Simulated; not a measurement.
Species: the terbium ion Tb4+. Configuration: [Xe] 4f7.

Calculated with a radial shooting solver on a logarithmic mesh with Libxc functionals: Dirac Kohn-Sham, BLYP, spin-unpolarised, spherical densities, finite nucleus; open shells fill j = l - 1/2 first; Fermi nuclear charge, rms radius 5.06 fm.

Energy parts (eV):
| part | energy |
|---|---|
| total | -318800.27 |
| kinetic | 348645.35 |
| electron-nucleus | -781565.75 |
| Hartree | 121092.37 |
| exchange-correlation | -6972.25 |

Orbitals (lengths in bohr, moments of r in powers of bohr):
orbital  occ.  eigenvalue (eV)      <r^2>      <r>  small-component weight
1s1/2       2        -51853.63  0.0006317  0.02151                5.88e-02
2s1/2       2        -8636.161   0.009830  0.09096                1.30e-02
2p1/2       2        -8210.505   0.007124  0.07589                1.31e-02
2p3/2       4        -7463.772   0.008354  0.08284                1.21e-02
3s1/2       2        -1958.213    0.06541   0.2390                4.14e-03
3p1/2       2        -1772.943    0.06082   0.2286                4.08e-03
3p3/2       4        -1618.859    0.06783   0.2419                3.81e-03
3d3/2       4        -1299.238    0.05397   0.2141                3.69e-03
3d5/2       6        -1265.631    0.05592   0.2182                3.61e-03
4s1/2       2        -430.7476     0.3294   0.5401                1.33e-03
4p1/2       2        -358.0453     0.3454   0.5509                1.25e-03
4p3/2       4        -323.4089     0.3833   0.5805                1.15e-03
4d3/2       4        -203.4617     0.4351   0.6125                9.85e-04
4d5/2       6        -197.1521     0.4497   0.6229                9.59e-04
4f5/2       6         -54.3933     0.7632   0.7780                6.07e-04
4f7/2       1         -53.4799     0.7810   0.7867                5.97e-04
5s1/2       2         -92.7720      1.808    1.270                3.02e-04
5p1/2       2         -71.7320      2.197    1.396                2.50e-04
5p3/2       4         -66.4148      2.452    1.476                2.26e-04
5d3/2       0         -37.8753      4.257    1.933                1.31e-04
5d5/2       0         -37.2810      4.390    1.964                1.27e-04
6s1/2       0         -32.8060      8.848    2.825                7.53e-05
6p1/2       0         -27.0228      11.07    3.156                6.36e-05
6p3/2       0         -25.8778      11.94    3.277                6.06e-05

The highest occupied level is 4f7/2 at -53.480 eV. The electron density at the nucleus is 6.87e+05 e/bohr^3.

Cost: the run behind this needed 0.23 s of wall time on one thread of Arm Neoverse N1. The host was shared, so the time is rough.
